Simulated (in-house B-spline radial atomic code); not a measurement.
Configurations of Mt, with energies counted from [Rn] 5f14 6d7 7s2. Method: Dirac-Hartree-Fock, average of configuration, Fermi nucleus of rms radius 6.01962 fm. Calculated with a radial B-spline atomic code at the basis-set limit. Energies include first-order Breit, QED and recoil terms.

Occupations are held fixed; configurations that lie above the ionisation limit could autoionise.

| configuration | E - E(ref) (eV) | highest orbital | its <r> (bohr) |
| --- | --- | --- | --- |
| [Rn] 5f14 6d6 7s2 9p1 | 8.0577 | 9p3/2 | 23.46 |
| [Rn] 5f14 6d7 7s1 7f1 | 9.2738 | 7f5/2 | 31.43 |
| [Rn] 5f13 6d7 7s2 10s1 | 55.214 | 10s1/2 | 28.32 |
| [Rn] 5f13 6d7 7s2 10p1 | 55.381 | 10p3/2 | 36.94 |
| [Xe] 4f14 5d10 5f14 6s2 6p5 6d7 6g1 7s2 | 62.585 | 6g7/2 | 44 |

Task: Order these further configurations by energy, lowest first.
A. [Rn] 5f14 6d6 7s2 7g1
B. [Rn] 5f13 6d7 7s2 9p1
C. [Rn] 5f14 6d7 7s1 7g1
D. [Rn] 5f13 6d7 7s2 8s1
E. [Rn] 5f13 6d8 7s2

Result: A (8.6565 eV), C (9.5411 eV), E (46.006 eV), D (53.356 eV), B (55.057 eV).

Task: How far above the reference does [Rn] 5f14 6d6 7s2 8p1 lie?

Result: 7.3288 eV; its least bound orbital is 8p3/2 with <r> = 12.79 bohr.

Cost: 12 timed runs behind this took 2.5 to 20 s of wall time each (median 13 s), on one thread (processor not recorded).
